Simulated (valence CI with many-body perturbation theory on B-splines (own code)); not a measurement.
# Es⁶⁷⁺: magnetic and hyperfine properties of the levels

Calculated by configuration interaction combined with many-body perturbation theory (CI+MBPT): four valence electrons over a frozen Dirac-Fock core [Ar] 3d10, a basis of 11 s, 11 p, 10 d, 8 f, 5 g, 2 h functions for each j, with the one-electron correlation potential Σ1, the two-electron term Σ2, the three-electron term Σ3, Breit, model QED; selected CI, second order for the rest, scaled by the run's own slope (own B-spline code, finite nucleus).

No measured spectrum was set against this ion. As an estimate, large intervals hold to a few tenths of a per cent, small ones and those within an open d or f shell to about a per cent. Among the levels kept, up to 540 cm⁻¹ of a level comes from second order outside the variational space, and about a tenth of that is noise between levels of different J, which matters for small intervals.

A/g_I is the dipole constant over the nuclear g factor μ/I (μ in nuclear magnetons, uniformly magnetised nucleus), B/Q the quadrupole constant per barn. Both hold the static response of the core; the bare values leave it out. Large factors of s and p1/2 electrons are usually good to 5 to 10 %; those of open d and f shells near neutrality can be off by tens of per cent, and small factors of p3/2, d and f electrons come from cancelling terms and can be off by a factor of two or in sign, in half-filled shells by more. B is blank for J = 1/2, where it vanishes, and for nearly pure S terms. Energies count from the lowest level. Levels with J = 0 are left out.

Levels are named by their leading jj configuration (3d3/2^4 stands for four electrons in 3d with j = 3/2), which in mixed levels can hold well under half, so a name can repeat and another be missing. Letters in brackets count levels of one name in rising energy.

| Level | E (× 10³ cm⁻¹) | g | A/g_I (MHz) | A/g_I bare | B/Q (MHz/b) | B/Q bare |
| --- | --- | --- | --- | --- | --- | --- |
| (4s^2 4p1/2 4p3/2) J=1 | 3717.6 | 1.491 | -572000 | -562000 | 208000 | 203000 |
| (4s^2 4p1/2 4p3/2) J=2 | 3767.8 | 1.160 | 945000 | 920000 | 397000 | 387000 |
| (4s 4p1/2^2 4p3/2) J=2 | 5082.3 | 1.509 | 2280000 | 2220000 | 401000 | 392000 |
| (4s 4p1/2^2 4p3/2) J=1 | 5255.2 | 1.112 | -1860000 | -1820000 | 228000 | 223000 |
| (4s^2 4p1/2 4d3/2) J=2 | 5686.9 | 0.753 | 880000 | 861000 | 86500 | 85700 |
| (4s^2 4p1/2 4d3/2) J=1 | 5925.3 | 0.843 | -750000 | -728000 | 43200 | 42800 |
| (4s^2 4p1/2 4d5/2) J=2 | 6553.3 | 1.283 | -466000 | -453000 | 57800 | 56900 |
| (4s^2 4p1/2 4d5/2) J=3 | 6567.8 | 1.104 | 568000 | 555000 | 62800 | 62000 |
| (4s 4p1/2^2 4d3/2) J=1 | 7067.1 | 0.464 | -2040000 | -1980000 | 38400 | 38100 |
| (4s 4p1/2^2 4d3/2) J=2 | 7117.4 | 1.113 | 2210000 | 2150000 | 74300 | 73700 |
| (4s^2 4p3/2^2) J=2 | 7525.7 | 1.318 | 188000 | 181000 | 19000 | 18600 |
| (4s 4p1/2^2 4d5/2) J=3 | 7900.6 | 1.334 | 1450000 | 1410000 | 63600 | 62600 |
| (4s 4p1/2^2 4d5/2) J=2 | 7999.9 | 1.036 | -1370000 | -1330000 | 50400 | 49800 |
| (4s^2 4p1/2 4f5/2) J=3 | 8655.3 | 0.815 | 550000 | 538000 | 23400 | 21000 |
| (4s^2 4p1/2 4f5/2) J=2 | 8735.2 | 0.877 | -516000 | -500000 | 11800 | 10100 |
| (4s 4p1/2 4p3/2^2) J=2 [a] | 8738.0 | 1.552 | 1390000 | 1350000 | 60600 | 59200 |
| (4s 4p1/2 4p3/2^2) J=3 | 8851.9 | 1.319 | 2070000 | 2020000 | 7330 | 7280 |
| (4s^2 4p1/2 4f7/2) J=3 | 8936.3 | 1.195 | -366000 | -356000 | 13900 | 10600 |
| (4s^2 4p1/2 4f7/2) J=4 | 8940.3 | 1.076 | 413000 | 404000 | 12000 | 8420 |
| (4s 4p1/2 4p3/2^2) J=1 [a] | 9018.9 | 1.301 | 2210000 | 2150000 | -288000 | -281000 |
| (4s 4p1/2 4p3/2^2) J=2 [b] | 9029.9 | 1.084 | -250 | -1670 | -30700 | -30100 |
| (4s 4p1/2 4p3/2^2) J=1 [b] | 9049.8 | 1.335 | 971000 | 945000 | 231000 | 225000 |
| (4s^2 4p3/2 4d3/2) J=2 | 9606.0 | 1.051 | 88600 | 86600 | -12100 | -11800 |
| (4s^2 4p3/2 4d3/2) J=3 | 9622.3 | 1.074 | 159000 | 156000 | 474000 | 464000 |
| (4s^2 4p3/2 4d3/2) J=1 | 9630.1 | 1.091 | 174000 | 170000 | -196000 | -192000 |
| (4s 4p1/2^2 4f5/2) J=2 | 10045 | 0.644 | -1410000 | -1370000 | 5500 | 3850 |
| (4s 4p1/2^2 4f5/2) J=3 | 10063 | 1.056 | 1420000 | 1390000 | 9680 | 7600 |
| (4s^2 4p3/2 4d5/2) J=4 | 10222 | 1.240 | 93200 | 91000 | 498000 | 487000 |
| (4s^2 4p3/2 4d5/2) J=2 | 10292 | 1.221 | 60400 | 60200 | -273000 | -266000 |
| (4s 4p1/2^2 4f7/2) J=4 | 10298 | 1.250 | 1090000 | 1060000 | 2120 | -1330 |
| (4s 4p1/2^2 4f7/2) J=3 | 10344 | 1.011 | -1030000 | -1000000 | 1320 | -1700 |
| (4p1/2^2 4p3/2^2) J=2 | 10383 | 1.305 | 249000 | 241000 | 23700 | 23200 |
| (4s^2 4p3/2 4d5/2) J=3 | 10430 | 1.210 | 99800 | 97700 | -28600 | -27400 |
| (4s^2 4p3/2 4d5/2) J=1 | 10473 | 1.071 | -42600 | -37100 | 65000 | 63700 |
| (4s 4p1/2 4p3/2 4d3/2) J=1 [a] | 10671 | 1.113 | 793000 | 773000 | -192000 | -188000 |

Time and hardware: the calculation behind this took 2.6 min (wall time) on one thread of Arm Neoverse V2. The host was shared with other jobs, which can slow a run.
